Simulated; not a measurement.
Born–Oppenheimer molecular dynamics of CH8AlNO (12 atoms, charge 0, multiplicity 1). It starts from a rough guess of a transition structure, not a stationary point.

Level of theory: UKS PBE0/STO-3G.

```
ensemble                      : NVE (velocity Verlet)
time step                     : 0.5 fs
steps asked                   : 150
starting velocities drawn for : 100 K
seed                          : 194335
```

Frames 5 fs apart, positions in Å, forces in eV/Å.

Velocities at 15.0 fs (Å/ps):

```
Al 18.33 -1.77 3.87
N -11.36 12.01 -11.95
H 26.47 -0.30 7.30
H 27.64 -5.53 -1.99
H -19.89 -12.06 15.19
O -1.73 -0.83 2.77
C -15.41 -5.98 3.64
H -49.45 29.12 -24.75
H -44.23 18.96 -31.26
H -24.62 -15.77 -0.36
H -21.11 -21.77 7.34
H -16.44 -27.70 3.71
```

```xyz
12
Properties=species:S:1:pos:R:3:forces:R:3 time_fs=15.0 energy_less_start_eV=-1.506 T=1263
Al -1.533 -0.376 0.067 -1.54 2.16 -2.17
N -0.300 -1.272 0.967 0.45 -4.26 4.28
H -2.068 -1.087 -1.191 0.23 0.42 0.76
H -2.345 0.543 0.980 0.17 -0.48 -0.47
H 0.437 -0.364 0.512 0.15 0.42 -0.61
O 0.116 0.436 -0.235 3.07 2.78 -1.62
C 1.211 1.289 -0.890 -2.14 -1.09 0.74
H -0.107 -2.265 0.647 0.05 0.72 0.35
H -0.449 -1.348 2.037 0.44 0.02 -1.64
H 1.679 1.992 -0.134 -0.27 -0.86 -0.45
H 0.785 1.955 -1.689 0.19 -0.68 0.34
H 2.005 0.604 -1.339 -0.81 0.85 0.49
12
Properties=species:S:1:pos:R:3:forces:R:3 time_fs=20.0 energy_less_start_eV=-0.965 T=845
Al -1.452 -0.371 0.072 -3.90 4.50 -4.02
N -0.349 -1.247 0.940 2.78 -4.96 3.26
H -1.937 -1.066 -1.113 -0.54 -0.39 -0.86
H -2.229 0.497 0.952 -0.83 0.53 0.41
H 0.405 -0.349 0.502 0.75 0.19 -0.26
O 0.127 0.451 -0.231 0.38 1.13 -0.29
C 1.115 1.240 -0.867 -1.29 -0.23 0.23
H -0.297 -2.193 0.538 0.70 -0.75 0.60
H -0.627 -1.286 1.909 0.31 -0.76 1.80
H 1.582 1.895 -0.130 0.53 0.66 0.21
H 0.681 1.832 -1.675 -0.08 0.47 -0.42
H 1.857 0.573 -1.279 1.18 -0.39 -0.66
12
Properties=species:S:1:pos:R:3:forces:R:3 time_fs=25.0 energy_less_start_eV=-0.976 T=853
Al -1.406 -0.330 0.044 -4.45 2.31 -2.21
N -0.357 -1.303 0.978 2.04 -2.64 2.89
H -1.898 -1.092 -1.168 0.01 0.48 0.09
H -2.258 0.530 0.967 0.08 -0.11 -0.59
H 0.508 -0.308 0.444 -0.77 -0.71 0.62
O 0.140 0.478 -0.228 -3.86 -3.53 3.39
C 1.012 1.192 -0.849 6.67 4.11 -4.14
H -0.333 -2.260 0.574 0.46 -0.39 0.60
H -0.680 -1.377 1.980 0.81 -0.39 -0.49
H 1.558 1.888 -0.136 -0.35 0.06 -0.80
H 0.581 1.771 -1.704 0.18 0.10 0.42
H 1.852 0.551 -1.304 -0.81 0.73 0.23
12
Properties=species:S:1:pos:R:3:forces:R:3 time_fs=30.0 energy_less_start_eV=-1.830 T=1512
Al -1.398 -0.269 -0.002 -3.45 -1.64 0.09
N -0.330 -1.404 1.057 0.02 -0.50 -0.09
H -1.874 -1.029 -1.230 0.10 0.44 0.25
H -2.296 0.558 0.877 -0.02 0.01 -0.25
H 0.467 -0.407 0.508 -0.54 -0.41 0.45
O 0.111 0.464 -0.182 1.60 -0.96 1.77
C 1.009 1.212 -0.896 0.18 1.63 -0.85
H -0.256 -2.407 0.732 0.30 0.65 -0.26
H -0.582 -1.554 2.069 0.39 0.71 -0.27
H 1.506 1.947 -0.262 0.43 0.67 0.45
H 0.500 1.762 -1.693 -0.12 0.29 -0.48
H 1.782 0.613 -1.339 1.11 -0.89 -0.80
12
Properties=species:S:1:pos:R:3:forces:R:3 time_fs=35.0 energy_less_start_eV=-1.595 T=1333
Al -1.420 -0.220 -0.050 -2.00 -1.79 0.81
N -0.301 -1.511 1.133 -1.49 1.89 -1.54
H -1.842 -0.890 -1.272 -0.37 -0.63 -0.82
H -2.353 0.595 0.741 -0.49 0.20 0.53
H 0.326 -0.613 0.682 1.01 -0.38 0.26
O 0.102 0.434 -0.110 5.28 2.26 -0.74
C 1.027 1.263 -0.967 -1.61 -1.65 1.07
H -0.102 -2.476 0.825 0.36 -0.18 -0.59
H -0.412 -1.595 2.156 0.04 0.52 0.50
H 1.509 2.084 -0.352 -0.11 -0.94 -0.36
H 0.422 1.792 -1.749 0.41 -0.42 0.15
H 1.819 0.593 -1.472 -1.02 1.11 0.74
12
Properties=species:S:1:pos:R:3:forces:R:3 time_fs=40.0 energy_less_start_eV=-1.318 T=1118
Al -1.460 -0.185 -0.092 0.00 -0.49 -0.34
N -0.297 -1.595 1.190 -0.57 0.96 0.24
H -1.869 -0.851 -1.425 0.21 0.10 0.95
H -2.486 0.649 0.694 0.57 -0.74 -0.10
H 0.406 -0.849 0.879 0.58 1.03 -0.93
O 0.164 0.434 -0.046 2.93 1.70 -1.17
C 1.008 1.288 -1.016 -3.68 -1.68 2.33
H 0.115 -2.513 0.831 -0.61 0.57 0.84
H -0.214 -1.529 2.269 -0.45 -0.88 -1.58
H 1.519 2.086 -0.474 0.19 0.38 0.48
H 0.403 1.758 -1.803 -0.31 0.18 -0.15
H 1.752 0.707 -1.517 1.14 -1.11 -0.59
12
Properties=species:S:1:pos:R:3:forces:R:3 time_fs=45.0 energy_less_start_eV=-0.998 T=871
Al -1.499 -0.156 -0.135 3.58 -0.13 0.63
N -0.297 -1.653 1.236 1.75 2.90 -2.90
H -1.865 -0.815 -1.420 0.04 -0.30 -0.08
H -2.524 0.569 0.653 -0.11 0.01 0.47
H 0.529 -0.930 0.910 -1.96 -0.04 -0.17
O 0.268 0.458 0.001 -1.30 -0.01 -0.86
C 0.935 1.277 -1.027 1.43 -1.11 0.07
H 0.221 -2.514 0.960 -0.55 -1.05 -0.26
H -0.118 -1.620 2.241 -0.50 -0.10 1.81
H 1.528 2.106 -0.532 -0.79 -0.35 -0.24
H 0.335 1.738 -1.857 -0.21 -0.22 0.70
H 1.774 0.702 -1.591 -1.38 0.39 0.83
12
Properties=species:S:1:pos:R:3:forces:R:3 time_fs=50.0 energy_less_start_eV=-0.693 T=636
Al -1.508 -0.128 -0.172 4.05 0.08 1.65
N -0.275 -1.677 1.254 -1.06 -1.74 1.53
H -1.850 -0.845 -1.422 0.05 -0.21 -0.37
H -2.566 0.469 0.703 0.16 0.05 0.11
H 0.367 -0.945 0.874 1.72 1.06 -0.20
O 0.354 0.481 0.037 -4.73 -1.86 0.76
C 0.874 1.247 -1.030 -0.04 0.72 0.23
H 0.168 -2.637 1.056 -0.61 1.14 -0.77
H -0.164 -1.733 2.345 -0.51 1.10 -1.93
H 1.411 2.105 -0.611 0.33 0.68 0.15
H 0.200 1.683 -1.789 -0.48 -0.16 -0.04
H 1.623 0.699 -1.570 1.11 -0.87 -1.13
12
Properties=species:S:1:pos:R:3:forces:R:3 time_fs=55.0 energy_less_start_eV=-0.604 T=567
Al -1.482 -0.101 -0.196 3.06 -1.35 1.81
N -0.263 -1.702 1.272 -0.54 4.15 -4.06
H -1.814 -0.903 -1.479 0.38 0.76 0.76
H -2.567 0.386 0.773 0.65 0.04 -0.56
H 0.406 -0.871 0.850 -0.51 -1.75 0.79
O 0.373 0.480 0.082 -4.37 -1.56 0.64
C 0.824 1.225 -1.036 1.04 0.25 -1.38
H 0.020 -2.643 0.983 0.50 -0.66 -0.11
H -0.308 -1.643 2.276 0.07 -0.05 1.77
H 1.327 2.180 -0.688 0.05 -0.76 -0.39
H -0.011 1.580 -1.703 0.59 -0.23 0.02
H 1.564 0.613 -1.688 -0.92 1.16 0.73
12
Properties=species:S:1:pos:R:3:forces:R:3 time_fs=60.0 energy_less_start_eV=-0.908 T=801
Al -1.427 -0.084 -0.202 3.89 -1.21 2.64
N -0.267 -1.680 1.247 -3.03 -0.08 -0.29
H -1.707 -0.828 -1.425 -0.13 -0.24 -0.96
H -2.458 0.323 0.752 -0.62 0.52 0.40
H 0.466 -1.042 0.945 1.76 1.48 -0.59
O 0.329 0.457 0.134 -1.54 0.11 -1.17
C 0.782 1.209 -1.059 -2.20 -0.36 1.30
H -0.064 -2.661 0.913 -0.09 0.58 0.99
H -0.426 -1.568 2.297 0.42 -0.85 -1.32
H 1.277 2.155 -0.823 0.28 0.42 0.39
H -0.121 1.447 -1.638 0.16 0.67 -0.71
H 1.421 0.677 -1.738 1.11 -1.04 -0.70
12
Properties=species:S:1:pos:R:3:forces:R:3 time_fs=65.0 energy_less_start_eV=-1.216 T=1038
Al -1.342 -0.079 -0.187 -0.34 -2.42 1.76
N -0.303 -1.638 1.199 0.55 1.19 -1.29
H -1.612 -0.763 -1.516 0.04 0.34 0.33
H -2.437 0.360 0.772 0.26 0.03 -0.46
H 0.654 -1.088 1.001 -2.16 -0.70 0.39
O 0.264 0.435 0.169 2.20 2.32 -2.42
C 0.712 1.184 -1.068 0.12 -0.83 -0.37
H -0.139 -2.652 1.007 0.15 -0.26 -0.39
H -0.482 -1.643 2.227 0.08 0.43 0.33
H 1.259 2.151 -0.886 -0.43 -0.63 0.48
H -0.172 1.443 -1.703 0.37 0.28 0.11
H 1.396 0.621 -1.816 -0.85 0.25 1.54
12
Properties=species:S:1:pos:R:3:forces:R:3 time_fs=70.0 energy_less_start_eV=-1.202 T=1027
Al -1.259 -0.096 -0.156 -4.12 -3.05 0.18
N -0.345 -1.590 1.135 -1.78 -2.06 1.06
H -1.514 -0.644 -1.561 -0.01 0.07 0.65
H -2.383 0.414 0.715 0.07 -0.15 -0.18
H 0.596 -1.178 1.103 1.24 0.88 -0.54
O 0.230 0.448 0.171 4.56 3.50 -1.52
C 0.635 1.147 -1.074 -0.44 0.54 1.69
H -0.193 -2.633 1.028 -0.05 0.25 -0.95
H -0.523 -1.627 2.176 -0.54 0.82 -0.02
H 1.184 2.064 -0.835 0.45 0.34 0.26
H -0.160 1.503 -1.761 -0.27 -0.28 0.16
H 1.289 0.539 -1.673 0.89 -0.85 -0.80
```

Of the whole run (75 fs, mean temperature of the second half 895 K): The conserved energy stayed within 0.38 meV per atom of its start (net change -0.23 meV per atom), so the integration is sound. The system heated up, since it started high on the potential surface and ran downhill. A run of 0.075 ps of so small a system gives no equilibrium averages. The orbitals stay closed-shell, which can raise the energy where a bond breaks towards radicals; this wasn't checked here. Limits of this set-up: minimal basis.

The run took 7.3 min on 1 thread of Arm Neoverse V1 (shared host), peak memory 0.12 GiB.
